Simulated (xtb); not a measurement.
xtb input:

```bash
xtb mol.xyz --gfn 1 --sp --chrg 0 --uhf 2
```
mol.xyz:
```
2

B     -0.00000000    -0.00000000    -0.76882028
N      0.00000000     0.00000000     0.54915734
```

Task: Predict the final energy.

Result: -4.39562 Eh (GFN1-xTB).
